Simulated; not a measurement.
Results of a calculation; reference values are marked as such.
O II, 7 electrons, occupied as [He] 2s2 2p3 (the NIST ground configuration). Code: a radial shooting solver on a logarithmic mesh with Libxc functionals. Model: scalar-relativistic Kohn-Sham, LDA (Slater exchange, VWN5 correlation), spin-polarised, spherical densities, finite nucleus; open shells are filled with parallel spins first; Fermi nuclear charge, rms radius 2.6991 fm.

Radial electron density D(r) = 4 pi r^2 rho(r):

r (bohr),D(r) (e/bohr),spin D(r)
0.01171,0.4469,-0.000116
0.01442,0.6483,-0.000156
0.01775,0.9312,-0.000196
0.02186,1.321,-0.000217
0.02691,1.847,-0.000166
0.0334,2.564,0.0000926
0.04113,3.435,0.000817
0.05063,4.476,0.00258
0.06234,5.636,0.00651
0.07676,6.805,0.0148
0.0945,7.808,0.0316
0.1164,8.423,0.0638
0.1433,8.437,0.123
0.1764,7.745,0.227
0.2172,6.457,0.398
0.2674,4.931,0.661
0.3292,3.677,1.03
0.4053,3.113,1.50
0.499,3.313,2.00
0.6144,3.933,2.41
0.7564,4.408,2.59
0.9388,4.271,2.41
1.156,3.466,1.93
1.423,2.314,1.29
1.752,1.242,0.713
2.157,0.5185,0.312
2.656,0.1616,0.104
3.27,0.03568,0.0248
4.026,0.005236,0.00396

D(r) has 2 maxima, at r = 0.130, 0.813 bohr, and minima at 0.422 bohr, inside which lie 2.19 electrons.

Time and hardware: the run behind this took 0.08 s of wall time on one thread (processor not recorded).
